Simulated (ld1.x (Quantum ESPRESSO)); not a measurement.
**PBEsol TM dataset for Lr, scalar-relativistic all-electron reference.**

Lr, norm-conserving Troullier–Martins (Kleinman–Bylander form), made with ld1.x (Quantum ESPRESSO) 7.5 (PBEsol, scalar-relativistic). Core [Rn], reference 5f13 6d1 7s2 7p1. Waves: 7s (bound): rc 2.10 bohr; 7p (bound): rc 3.45 bohr; 6d (bound): rc 3.00 bohr; 5f (bound): rc 0.95 bohr. Local part: all-electron potential smoothed inside 3.40 bohr (lloc = -1). Core correction: none.

All-electron outer shells of the reference configuration (PBEsol, scalar-relativistic, ld1.x):

| shell | level (eV) | outermost node (bohr) | outermost maximum (bohr) |
| --- | --- | --- | --- |
| 6s | -78.17 | 0.62 | 1.07 |
| 6p | -35.63 | 0.72 | 1.30 |
| 5f | -19.57 | 0.35 | 0.76 |
| 7s | -7.27 | 1.38 | 2.73 |
| 6d | -4.20 | 0.85 | 1.90 |
| 7p | -2.03 | 1.79 | 4.02 |

What the tests gave:

```json
{"Cutoffs needed": "260 Ry and over 300 Ry (the cutoffs (Ry, on a coarse ladder) from which the occupation-weighted sum of valence levels, in a spherical-Bessel basis at the reference potential, stays within 10 and 1 mRy of its value at 400 Ry)", "Ghost test": "no extra level below or beside the all-electron valence levels (s, p, d, f tested) (spherical-Bessel basis up to 400 Ry, 20 bohr box)", "Largest excitation error": "-1009 meV (all-electron minus pseudo) for 5f14 6d1 7s1 7p0, out of 7 test configurations"}
```

Generation and tests took about 4.9 s on one core of a shared server CPU.
